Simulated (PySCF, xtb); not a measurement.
CH7ClOSi3, SMILES O[C@H]1[SiH2][Si@@H](Cl)[SiH2]1. The values are those of a single conformer.

Harmonic wavenumbers (cm⁻¹) from GFN2-xTB run with xtb at its own minimum, in rising order: 36, 100, 109, 192, 230, 305, 323, 328, 364, 382, 396, 459, 504, 520, 541, 590, 602, 642, 695, 716, 772, 792, 1008, 1055, 1183, 1300, 2127, 2176, 2189, 2202, 2263, 2865, 3549.

Question: What does PBE-D3(BJ)/def2-SVP run with PySCF give at its own minimum? (An estimate is asked for; the answer gives what the named calculation found.)

Answer: 65, 105, 118, 174, 215, 326, 338, 369, 389, 424, 499, 530, 553, 596, 610, 642, 660, 707, 750, 793, 868, 890, 957, 986, 1188, 1261, 2121, 2132, 2143, 2155, 2169, 2954, 3656. Paired by order, the mean absolute difference is 51 cm⁻¹ and the zero-point energies are 45.1 and 46.2 kcal/mol.
